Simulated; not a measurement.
Reactions of C₃H₇FGe (`C=[C](F)[GeH2][CH3]`).

Isolated molecules relaxed with PBE0-D4/def2-TZVP; ΔE leaves out vibrations. CCSD(T)/CBS is the MP2 limit (def2-TZVPP, def2-QZVPP) plus CCSD(T) − MP2 in def2-TZVPP, frozen cores. This one scheme is used for every species. Functionals use def2-TZVPP. For Ge, Se outer-core shells are correlated without core-valence functions, which leaves a few kJ/mol of doubt a bond. Scalar relativity is left out up to krypton. Each species was taken in one conformer, which may not be the lowest.

| reaction | MP2/CBS(def2) (eV) | ωB97M-V (eV) | r2SCAN-D4 (eV) | CCSD(T)/CBS(def2) (eV) |
| --- | --- | --- | --- | --- |
| `C=[C](F)[GeH2][CH3]` → `C/[C]([GeH3])=C\F` | 0.15 | 0.16 | 0.15 | 0.16 |
| `C=[C](F)[GeH2][CH3]` → `C=CF` + `[CH3][GeH]` | 1.72 | 1.49 | 1.68 | 1.57 |
| `C=[C](F)[GeH2][CH3]` + `C[SeH]` → `[CH3][GeH2][Se]C` + `C=CF` | -0.83 | -0.76 | -0.79 | -0.78 |
| `C=[C](F)[GeH2][CH3]` + `[SiH3]Cl` → `[CH3][GeH2][SiH2]Cl` + `C=CF` | -0.27 | -0.29 | -0.34 | -0.30 |
| `C=[C](F)[GeH2][CH3]` + `N#CC(F)(F)F` → `[CH3][GeH2][C]#N` + `C=C(F)C(F)(F)F` | -0.83 | -0.85 | -0.82 | -0.84 |
| `C=[C](F)[GeH2][CH3]` + `CBBO` → `C[BH][GeH2][CH3]` + `C=C(F)BO` | -0.66 | -0.65 | -0.68 | -0.66 |
| `C=[C](F)[GeH2][CH3]` + `BO` → `B[O][GeH2][CH3]` + `C=CF` | -0.44 | -0.46 | -0.46 | -0.45 |
| `C=[C](F)[GeH2][CH3]` → `C[C]1(F)[CH2][GeH2]1` | 0.63 | 0.77 | 0.70 | 0.72 |
| `C=[C](F)[GeH2][CH3]` → `C=C(C)F` + `[GeH2]` | 1.87 | 1.55 | 1.75 | 1.69 |
| `C=[C](F)[GeH2][CH3]` + `C=N` → `C=NC(=C)F` + `[CH3][GeH3]` | 0.02 | -0.02 | -0.17 | 0.01 |

Largest T1 diagnostic: 0.014, for `BO`.

Wall times of runs on species here (3 to 13 atoms): PBE0-D4/def2-TZVPP single point (22 runs), 0.55 to 8.5 s each on 2 to 4 threads; CCSD(T)/def2-TZVPP single point (22 runs), 1.2 s to 6.8 min each on 2 to 4 threads, plus one NVIDIA H100 GPU for one of the runs. They ran on various AMD EPYC, Arm Neoverse and Intel Xeon processors (where recorded). Some hosts and some GPUs were shared, so the times are rough. The program was a development build.
